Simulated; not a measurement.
Someone meant to run the program with WB97X/STO-3G on C3H12AsIn, charge -1, doublet, at the geometry of the source list (a state made from the parent by changing its charge; the spin is typed, not shown lowest) (all electrons, no relativity) (a gas-phase anion, which may not be bound at this level).

Here is a job for the program.
Input:
```yaml
crystal:
  periodic: [false, false, false]
  atoms:
    - {symbol: In, position_ang: [0.06800000, 0.43760000, 0.80770000]}
    - {symbol: C, position_ang: [2.29200000, 0.47700000, 0.60500000]}
    - {symbol: H, position_ang: [2.70570000, -0.51210000, 0.79990000]}
    - {symbol: H, position_ang: [2.74940000, 1.18710000, 1.29310000]}
    - {symbol: H, position_ang: [2.54790000, 0.77200000, -0.41210000]}
    - {symbol: C, position_ang: [-0.95010000, -1.25880000, 1.85050000]}
    - {symbol: H, position_ang: [-1.33480000, -1.93960000, 1.09290000]}
    - {symbol: H, position_ang: [-1.78440000, -0.91460000, 2.46100000]}
    - {symbol: H, position_ang: [-0.25290000, -1.80350000, 2.48470000]}
    - {symbol: C, position_ang: [-1.15000000, 2.10770000, -0.04720000]}
    - {symbol: H, position_ang: [-1.97940000, 2.37910000, 0.60560000]}
    - {symbol: H, position_ang: [-1.55730000, 1.77670000, -1.00210000]}
    - {symbol: H, position_ang: [-0.53670000, 2.99090000, -0.21900000]}
    - {symbol: As, position_ang: [-0.14720000, -1.12860000, -1.99380000]}
    - {symbol: H, position_ang: [0.74230000, -2.21150000, -2.52250000]}
    - {symbol: H, position_ang: [-0.07770000, -0.45570000, -3.32970000]}
    - {symbol: H, position_ang: [-1.33480000, -1.90360000, -2.47380000]}
basis:
  gaussian:
    orbitals: STO-3G
hamiltonian:
  xc: {name: wB97X}
magnetization: {spin_polarized: true, initial_magnetization: 1}
```

What the program printed (banner, timings and long lists left out):

```
Error: a molecule whose nuclei and cores have a total charge of 112 cannot have a net charge of 0 together with 1 unpaired electrons
```

### Question
Find the mistake and give the fix.

### Answer
The input has no `total_charge` line, so the charge is taken as 0, and 112 electrons cannot form a doublet. The program stops before any SCF cycle: `Error: a molecule whose nuclei and cores have a total charge of 112 cannot have a net charge of 0 together with 1 unpaired electrons`. Mend: total_charge -1.
```diff
   xc: {name: wB97X}
+total_charge: -1
 magnetization: {spin_polarized: true, initial_magnetization: 1}
```
The mended run converges to -8015.57224 Eh.
